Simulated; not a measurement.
Consider the substitution at a C–Si bond: `C=C[Si](N)(N)Cl` + `F[Si](F)(F)S` → `C=CS[Si](F)(F)F` + `N[SiH](N)Cl`.

Calculated with an electronic-structure code (gas phase, PBE0-D4/def2-TZVP geometries, no zero-point term in ΔE). CCSD(T)/CBS adds triple-zeta CCSD(T) − MP2 to the extrapolated MP2 energy (def2 sets, frozen cores). Functionals use def2-TZVPP. B3LYP here is the variant with VWN-RPA as its local correlation; programs differ in this. Each species was taken in one conformer, which may not be the lowest.

| species | B3LYP-D4 energy (Eh) |
| --- | --- |
| `C=C[Si](N)(N)Cl` | -939.90117 |
| `F[Si](F)(F)S` | -988.26332 |
| `C=CS[Si](F)(F)F` | -1065.68932 |
| `N[SiH](N)Cl` | -862.45681 |

Task: Work out ΔE.

Result: ΔE = (-1065.68932) + (-862.45681) − (-939.90117) − (-988.26332) = 0.01836 Eh = +0.50 eV. CCSD(T)/CBS gives +0.54 eV.

Largest T1 diagnostic among the species: 0.012.

From PBE to PBE0 (25 % exact exchange), in def2-TZVPP and without D4, ΔE moves by +0.03 eV.

Wall-clock times of runs on species here: PBE0-D4/def2-TZVP vibrational analysis (2 runs), 1.7 to 2.4 min each. They ran on 2 threads (processor not recorded). Development build of the program.
